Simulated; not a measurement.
# Nudged elastic band run: BW$_{16}$

The input (input.yaml):

```yaml
crystal:
  lattice:
    - [6.32, 0.0, 0.0]
    - [0.0, 6.32, 0.0]
    - [0.0, 0.0, 6.32]
  atoms:
    - { symbol: W, position: [0.0001392, 0.00254519, -0.00480118] }
    - { symbol: W, position: [0.50014647, -0.00980441, -0.01711549] }
    - { symbol: W, position: [0.00013812, 0.49808702, -0.00480763] }
    - { symbol: W, position: [0.00014619, 0.00255291, 0.49074775] }
    - { symbol: W, position: [0.30348963, 0.25029109, 0.2430252] }
    - { symbol: W, position: [0.50014662, 0.51040757, -0.01712322] }
    - { symbol: W, position: [0.50014347, -0.00988487, 0.50313567] }
    - { symbol: W, position: [0.69680408, 0.25029237, 0.24295081] }
    - { symbol: W, position: [0.00014584, 0.49804748, 0.49072317] }
    - { symbol: W, position: [0.25180372, 0.7502859, 0.24296164] }
    - { symbol: W, position: [0.25182909, 0.25028731, 0.74293298] }
    - { symbol: W, position: [0.5001431, 0.51045166, 0.50310376] }
    - { symbol: W, position: [0.74848793, 0.75028687, 0.24297561] }
    - { symbol: W, position: [0.74845936, 0.25028757, 0.74288716] }
    - { symbol: W, position: [0.24663559, 0.75028287, 0.74301644] }
    - { symbol: W, position: [0.75366369, 0.75028329, 0.74303414] }
    - { symbol: B, position: [0.00014689, 0.25027839, 0.24291558] }
basis:
  ecutwfc: 420.0
kpoints:
  mp_grid: { grid: [3, 3, 3] }
hamiltonian:
  xc: pbesol
  pseudopotentials: { kind: paw, paw: { folder: soft_1 } }
scf:
  occupations: { method: gaussian, width: 0.1 }
  lower_state_search: "off"
neb:
  images: 5
  f_tol: 0.05
  initial_path: idpp
  max_iterations: 31
  optimiser: lbfgs
  final_atoms:
    - { symbol: W, position: [-0.00505328, 0.00252686, -0.00028412] }
    - { symbol: W, position: [0.49042361, 0.0024737, -0.00029256] }
    - { symbol: W, position: [-0.00507705, 0.49800925, -0.00028484] }
    - { symbol: W, position: [-0.01742771, -0.00985769, 0.49970491] }
    - { symbol: W, position: [0.24263987, 0.25024103, 0.30301951] }
    - { symbol: W, position: [0.49040662, 0.49798084, -0.000293] }
    - { symbol: W, position: [0.50279837, -0.00986345, 0.4997114] }
    - { symbol: W, position: [0.74267737, 0.25023744, 0.25136268] }
    - { symbol: W, position: [-0.01743314, 0.51033556, 0.49970369] }
    - { symbol: W, position: [0.24269792, 0.75022127, 0.25135469] }
    - { symbol: W, position: [0.24271627, 0.25023587, 0.69639045] }
    - { symbol: W, position: [0.50277987, 0.51034758, 0.49971068] }
    - { symbol: W, position: [0.74269774, 0.75022909, 0.24604823] }
    - { symbol: W, position: [0.7426917, 0.25023974, 0.74804698] }
    - { symbol: W, position: [0.24264729, 0.75022099, 0.74805319] }
    - { symbol: W, position: [0.74265513, 0.75023192, 0.75335771] }
    - { symbol: B, position: [0.24266264, 0.25023612, -0.00029567] }
  order_check: true
```

Launched with:

```bash
$ dft run input.yaml --threads 4 --pin off --max-ram 10240MiB --backend cpu --events-out ev --progress --plain --runs-dir out
```

Output, in part (warnings, iteration lines):

```
NEB end point (image 0): max|allowed force component| = 1.739e-2 eV/Å (the criterion of neb.relax_end_points is 1.000e-2)
NEB end point (image 6): max|allowed force component| = 1.004e-2 eV/Å (the criterion of neb.relax_end_points is 1.000e-2)
NEB iter   1: max|band force component| = 6.963e0 eV/Å  barrier→ = 4.8837 eV  barrier← = 4.8837 eV  Δτ_max = 0.1439 Å  (56 SCF iters)
NEB iter   2: max|band force component| = 3.096e0 eV/Å  barrier→ = 3.3362 eV  barrier← = 3.3362 eV  Δτ_max = 0.0701 Å  (33 SCF iters)
NEB iter   3: max|band force component| = 1.818e0 eV/Å  barrier→ = 2.7108 eV  barrier← = 2.7108 eV  Δτ_max = 0.0799 Å  (30 SCF iters)
NEB iter   4: max|band force component| = 1.218e0 eV/Å  barrier→ = 2.3439 eV  barrier← = 2.3439 eV  Δτ_max = 0.0891 Å  (30 SCF iters)
NEB iter   5: max|band force component| = 1.100e0 eV/Å  barrier→ = 2.1079 eV  barrier← = 2.1079 eV  Δτ_max = 0.0764 Å  (30 SCF iters)
NEB iter   6: max|band force component| = 9.125e-1 eV/Å  barrier→ = 1.9297 eV  barrier← = 1.9297 eV  Δτ_max = 0.0798 Å  (30 SCF iters)
NEB iter   7: max|band force component| = 1.380e0 eV/Å  barrier→ = 1.9296 eV  barrier← = 1.9296 eV  Δτ_max = 0.0270 Å  (30 SCF iters)
NEB iter   8: max|band force component| = 1.275e0 eV/Å  barrier→ = 1.9116 eV  barrier← = 1.9116 eV  Δτ_max = 0.1229 Å  (30 SCF iters)
NEB iter   9: max|band force component| = 1.395e0 eV/Å  barrier→ = 1.8923 eV  barrier← = 1.8923 eV  Δτ_max = 0.0291 Å  (30 SCF iters)
NEB iter  10: max|band force component| = 1.261e0 eV/Å  barrier→ = 1.8805 eV  barrier← = 1.8805 eV  Δτ_max = 0.0701 Å  (30 SCF iters)
NEB iter  11: max|band force component| = 1.560e0 eV/Å  barrier→ = 1.8747 eV  barrier← = 1.8747 eV  Δτ_max = 0.0317 Å  (30 SCF iters)
NEB iter  12: max|band force component| = 1.176e0 eV/Å  barrier→ = 1.8662 eV  barrier← = 1.8662 eV  Δτ_max = 0.0889 Å  (30 SCF iters)
NEB iter  13: max|band force component| = 1.268e0 eV/Å  barrier→ = 1.8438 eV  barrier← = 1.8438 eV  Δτ_max = 0.0233 Å  (30 SCF iters)
NEB iter  14: max|band force component| = 8.832e-1 eV/Å  barrier→ = 1.8263 eV  barrier← = 1.8263 eV  Δτ_max = 0.0480 Å  (30 SCF iters)
NEB iter  15: max|band force component| = 1.209e0 eV/Å  barrier→ = 1.7807 eV  barrier← = 1.7807 eV  Δτ_max = 0.0218 Å  (30 SCF iters)
NEB iter  16: max|band force component| = 6.398e-1 eV/Å  barrier→ = 1.7559 eV  barrier← = 1.7559 eV  Δτ_max = 0.0461 Å  (30 SCF iters)
NEB iter  17: max|band force component| = 9.725e-1 eV/Å  barrier→ = 1.6737 eV  barrier← = 1.6737 eV  Δτ_max = 0.0151 Å  (30 SCF iters)
NEB iter  18: max|band force component| = 5.264e-1 eV/Å  barrier→ = 1.6436 eV  barrier← = 1.6436 eV  Δτ_max = 0.0271 Å  (30 SCF iters)
NEB iter  19: max|band force component| = 9.180e-1 eV/Å  barrier→ = 1.5643 eV  barrier← = 1.5643 eV  Δτ_max = 0.0144 Å  (30 SCF iters)
NEB iter  20: max|band force component| = 1.813e0 eV/Å  barrier→ = 1.5364 eV  barrier← = 1.5364 eV  CI = image 4  Δτ_max = 0.0270 Å  (30 SCF iters)
NEB iter  21: max|band force component| = 1.702e0 eV/Å  barrier→ = 1.5910 eV  barrier← = 1.5910 eV  CI = image 4  Δτ_max = 0.2000 Å  (30 SCF iters)
NEB iter  22: max|band force component| = 1.272e0 eV/Å  barrier→ = 1.7015 eV  barrier← = 1.7015 eV  CI = image 4  Δτ_max = 0.0573 Å  (31 SCF iters)
NEB iter  23: max|band force component| = 1.448e0 eV/Å  barrier→ = 1.5911 eV  barrier← = 1.5911 eV  CI = image 4  Δτ_max = 0.0243 Å  (30 SCF iters)
NEB iter  24: max|band force component| = 1.299e0 eV/Å  barrier→ = 1.6241 eV  barrier← = 1.6241 eV  CI = image 4  Δτ_max = 0.0554 Å  (30 SCF iters)
NEB iter  25: max|band force component| = 9.317e-1 eV/Å  barrier→ = 1.6903 eV  barrier← = 1.6903 eV  CI = image 4  Δτ_max = 0.0487 Å  (30 SCF iters)
NEB iter  26: max|band force component| = 4.064e-1 eV/Å  barrier→ = 1.6871 eV  barrier← = 1.6871 eV  CI = image 4  Δτ_max = 0.0138 Å  (30 SCF iters)
NEB iter  27: max|band force component| = 4.060e-1 eV/Å  barrier→ = 1.6794 eV  barrier← = 1.6794 eV  CI = image 4  Δτ_max = 0.0185 Å  (30 SCF iters)
NEB iter  28: max|band force component| = 3.032e-1 eV/Å  barrier→ = 1.6826 eV  barrier← = 1.6826 eV  CI = image 4  Δτ_max = 0.0159 Å  (30 SCF iters)
NEB iter  29: max|band force component| = 2.910e-1 eV/Å  barrier→ = 1.6830 eV  barrier← = 1.6830 eV  CI = image 4  Δτ_max = 0.0139 Å  (30 SCF iters)
NEB iter  30: max|band force component| = 1.313e-1 eV/Å  barrier→ = 1.6809 eV  barrier← = 1.6809 eV  CI = image 4  Δτ_max = 0.0085 Å  (30 SCF iters)
NEB iter  31: max|band force component| = 1.358e-1 eV/Å  barrier→ = 1.6806 eV  barrier← = 1.6807 eV  CI = image 4  Δτ_max = 0.0021 Å  (30 SCF iters)
Error: NEB band did not converge after 31 iterations: max|band force component| = 1.36e-1 eV/Å (threshold 5.0e-2); raise `neb.max_iterations` in a new run, which can start from the last band evaluated (`neb.initial_path`, with `crystal.atoms` and `neb.final_atoms` set to its first and last images), …
```

The run ended unconverged. The band didn't meet its force threshold, so its energies are provisional: the largest band force was still 0.14 eV/Å, and over the last iterations the top stayed at 1.68 eV. Limits of this set-up: coarse k mesh, PAW files made for another functional, a small cell, in which the defect meets its images, a typed lattice constant that wasn't relaxed here.

Final band (atoms are numbered from 1 in the order of the input):

```
image  path coordinate (Å)  energy (eV)  W4–B17 (Å)  W8–B17 (Å)  W9–B17 (Å)
    0                 0.00         0.00        2.21        1.92        2.21
    1                 0.63         1.23        2.62        1.95        2.61
    2                 1.26         0.90        3.12        2.07        3.12
    3                 1.89         0.28        3.49        2.38        3.49
    4                 2.53         1.68        3.64        2.81        3.64
    5                 2.97         0.73        3.75        3.17        3.76
    6                 3.42         0.00        3.92        3.54        3.92
```

Run time: 45 min on 4 threads of Arm Neoverse V2, with other jobs on the host, peak memory 2.8 GiB.
